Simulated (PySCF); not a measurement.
## Correlation energy of Cl⁻ (chlorine, charge -1)

[Ar], closed-shell 1S. All numbers are calculated (PySCF 2.14, the spin-free X2C one-electron Hamiltonian (Gaussian nucleus), in dyall-acv3z). Frozen: 1s2; 16 electrons correlated; the 18 highest virtual orbitals of each spin left out.

```json
{"level": "CCSD", "correlation energy (mhartree)": "-541.38"}
{"level": "(T)", "correlation energy (mhartree)": "-13.01"}
{"level": "CCSD(T)", "correlation energy (mhartree)": "-554.39"}
```

Diagnostics: T1 = 0.0046, D1 = 0.0093, largest double amplitude 0.031.

Cost of the coupled-cluster step: of the order of 30 core-seconds, for 16 correlated electrons.
